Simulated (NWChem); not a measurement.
```tsv
	SMILES	formula	geometry optimised at
A	N[Si]Br	SiNH2Br, singlet	B3LYP/6-31G* (spherical d)
B	C=C(C)Br	C3H5Br	PBE0/def2-SVP
C	[GeH2]([Cl])[SiH2]O	GeSiH5OCl	PBE0/def2-SVP
D	CB(F)C(F)F	C2H4BF3	PBE0/def2-SVP
```

Task: Rank by dipole moment, lowest first, as NWChem gives it at B3LYP/pcseg-1. Flexible species stand in one conformer each, which need not be the lowest.

Result: D (1.03 D), B (1.58 D), C (2.28 D), A (3.05 D)
